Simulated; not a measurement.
The gradient vanishes at this geometry of CH5AlO (drawn as C[O][AlH2]).

```xyz
8

C      1.2650    -0.0728     0.0020
O     -0.0162    -0.6326     0.2145
Al    -1.5908    -0.0041     0.0301
H      1.8138    -0.6667    -0.7475
H      1.2208     0.9734    -0.3524
H      1.8434    -0.0938     0.9404
H     -2.7702    -1.0021     0.3900
H     -1.7657     1.4988    -0.4770
```
Charge 0, spin multiplicity 1.

Q: A frequency calculation with PBE/def2-TZVP, restricted follows. What does it show?

A: Minimum. Modes (cm⁻¹): 120, 153, 212, 532, 581, 675, 761, 1117, 1145, 1166, 1432, 1443, 1452, 1870, 1912, 2916, 2979, 2994.
